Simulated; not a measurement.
Consider the redistribution: `N=[C](F)[Zn][F]` + `N[SiH](Cl)Br` → `[F][Zn][Br]` + `N=C(F)[SiH](N)Cl`.

Isolated molecules relaxed with PBE0-D4/def2-TZVP; ΔE leaves out vibrations. CCSD(T)/CBS adds triple-zeta CCSD(T) − MP2 to the extrapolated MP2 energy (def2 sets, frozen cores). DFT in def2-TZVPP. For Br outer-core shells are correlated without core-valence functions, which leaves a few kJ/mol of doubt a bond. Scalar relativity is left out up to krypton. One conformer a species, not always the lowest.

| level | ΔE (kcal/mol) |
| --- | --- |
| PBE0-D4 | -12.0 |
| r2SCAN0-D4 | -13.2 |
| BHLYP | -15.2 |
| SCS-MP2/def2-QZVPP | -13.3 |

What does CCSD(T)/CBS give? (An estimate is asked.)

The calculation gave: -13.9 kcal/mol. The listed levels differ from it by 1.9, 0.7, -1.3, 0.6 kcal/mol.

Largest T1 diagnostic among the species: 0.017.

At CCSD(T), def2-SVP lies −3.1 kcal/mol from the extrapolated value and def2-TZVPP +1.3 kcal/mol. From r2SCAN to r2SCAN0 (25 % exact exchange), in def2-TZVPP and without D4, ΔE moves by −2.2 kcal/mol.

CCSD(T)/CBS has its own doubt, a few kJ/mol and more with outer-core shells, so smaller differences from it don't rank the levels.

Wall times of runs on species here (3 to 10 atoms): PBE0-D4/def2-TZVPP single point (4 runs), 1.3 to 2.9 s each; PBE0-D4/def2-TZVP vibrational analysis (4 runs), 23 to 96 s each. They ran on 4 threads of Arm Neoverse V1 or Intel Xeon 6975P-C. The hosts were shared, and the program was a development build.
